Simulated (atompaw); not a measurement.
**Building the PAW (atompaw) potential for sulfur (PBE, scalar-relativistic).**

sulfur (S), PAW, made with atompaw 4.2.0.5 (PBE, scalar-relativistic). Core [Ne], reference 3s2 3p4. Waves: 3s (bound): rc 1.20 bohr; 3s channel at -0.9 Ry: rc 1.05 bohr; 3p (bound): rc 1.20 bohr; 3p channel at 2.4 Ry: rc 1.20 bohr. Local part: troulliermartins scheme with l = 2 at 0 Ry, radius 0.95 bohr. Core correction: smooth core density matched at 0.70 bohr. Augmentation charge: besselshape compensation charge, radius 1.10 bohr; PAW radius 1.20 bohr; waves and projectors: custom rrkj vanderbiltortho.

All-electron outer shells of the reference configuration (PBE, scalar-relativistic, ld1.x):

```json
{"shell": "2s", "level (eV)": "-211.71", "outermost node (bohr)": "0.13", "outermost maximum (bohr)": "0.39"}
{"shell": "2p", "level (eV)": "-156.51", "outermost node (bohr)": "–", "outermost maximum (bohr)": "0.33"}
{"shell": "3s", "level (eV)": "-17.26", "outermost node (bohr)": "0.60", "outermost maximum (bohr)": "1.40"}
{"shell": "3p", "level (eV)": "-7.01", "outermost node (bohr)": "0.58", "outermost maximum (bohr)": "1.61"}
```

(1) Does the generator finish with these settings?

## Answers

(1) No. atompaw 4.2.0.5 stopped with "atompaw: The overlap operator has at least one negative eigenvalue!": the overlap operator built from these waves and projectors is not positive definite.

The atompaw run behind this lasted 0.76 s of wall time on one thread (processor not recorded). Launch command: `atompaw < S.input > S.log`.
